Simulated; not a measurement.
Reactions of C₂H₆BFS, SMILES `CCB(F)S`.

Computed with an electronic-structure code on PBE0-D4/def2-TZVP structures; ΔE is electronic, products minus reactants. CCSD(T)/CBS is the MP2 limit (def2-TZVPP, def2-QZVPP) plus CCSD(T) − MP2 in def2-TZVPP, frozen cores. This one scheme is used for every species, atoms too. No spin–orbit coupling; open shells (•) take unrestricted orbitals. Spin–orbit coupling would lower the free atoms: a little for B, C, F, S. def2 core potentials past Kr. Bonds to Br, Te are less sure, by a few kJ/mol each and by 10 to 20 or more in all where they break to atoms, as the def2 sets lack core-valence functions. Scalar relativity is left out up to krypton. One conformer a species, not always the lowest. Close contacts that the SMILES don't draw, and that count in the energies: S···B 2.15 Å in `BCC(F)S`.

Question: Order these by ΔE at CCSD(T)/CBS, lowest first. (Estimate.)
A. `CCB(F)S` + HBr → `CCB(F)Br` + H₂S
B. `CCB(F)S` + HCl → `FB(S)Cl` + `CC`
C. `CCB(F)S` + `OCCCF` → `OCB(F)S` + `CCCCF`
D. `CCB(F)S` → `BCC(F)S`
E. `CCB(F)S` → B• + 2 C• + F• + 6 H• + S•
F. `CCB(F)S` + `OB(O)[TeH]` → `CC[Te]B(O)O` + `FBS`
G. `CCB(F)S` → `BCSCF`
H. `CCB(F)S` + `CNC` → `CN(C)B(F)S` + `CC`

Answer: H (-118.9 kJ/mol), B (-75.3 kJ/mol), A (-11.6 kJ/mol), C (+15.2 kJ/mol), F (+27.9 kJ/mol), D (+339.4 kJ/mol), G (+361.8 kJ/mol), E (+4313.2 kJ/mol).

Largest T1 diagnostic: 0.014, for B•.

Wall-clock times of runs on species here (2 to 14 atoms): PBE0-D4/def2-TZVPP single point (17 runs), 0.2 to 6.5 s each on 2 to 4 threads, plus one NVIDIA H100 GPU for 2 of the runs; PBE0-D4/def2-TZVP vibrational analysis (12 runs), 1.5 s to 3.5 min each on 2 to 4 threads. They ran on various AMD EPYC and Arm Neoverse processors (where recorded). Some hosts and some GPUs were shared with other jobs. The program was a development build.
